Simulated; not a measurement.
`NB(N)F` + `C[SiH]([SiH3])[SeH]` → `NB(F)[SiH3]` + `C[SiH](N)[SeH]`  (redistribution)

Computed with an electronic-structure code on PBE0-D4/def2-TZVP structures; ΔE is electronic, products minus reactants. CCSD(T)/CBS adds triple-zeta CCSD(T) − MP2 to the extrapolated MP2 energy (def2 sets, frozen cores). For Se outer-core shells are correlated without core-valence functions, which leaves a few kJ/mol of doubt a bond. Scalar relativity is left out up to krypton. One conformer a species, not always the lowest.

```json
{"species": "`NB(N)F`", "CCSD(T)/CBS(def2) energy (Eh)": "-236.55523"}
{"species": "`C[SiH]([SiH3])[SeH]`", "CCSD(T)/CBS(def2) energy (Eh)": "-3021.76070"}
{"species": "`NB(F)[SiH3]`", "CCSD(T)/CBS(def2) energy (Eh)": "-471.46894"}
{"species": "`C[SiH](N)[SeH]`", "CCSD(T)/CBS(def2) energy (Eh)": "-2786.82655"}
```

Question: Work out ΔE.

Answer: ΔE = (-471.46894) + (-2786.82655) − (-236.55523) − (-3021.76070) = 0.02044 Eh = +53.7 kJ/mol.

Largest T1 diagnostic among the species: 0.013.

In def2-TZVPP, CCSD(T) changes the Hartree–Fock value by −3.6 kJ/mol (the triples alone add −0.7 kJ/mol) and MP2 changes it by −4.1 kJ/mol. From PBE to PBE0 (25 % exact exchange), in def2-TZVPP and without D4, ΔE moves by +3.0 kJ/mol.

Wall times of runs on species here (8 to 12 atoms): PBE0-D4/def2-TZVPP single point (4 runs), 1.6 to 4.9 s each; CCSD(T)/def2-TZVPP single point (4 runs), 29 s to 5.2 min each. They ran on 2 to 4 threads of Arm Neoverse V1 or Arm Neoverse V2 (where recorded). Some hosts were shared with other jobs. The program was a development build.
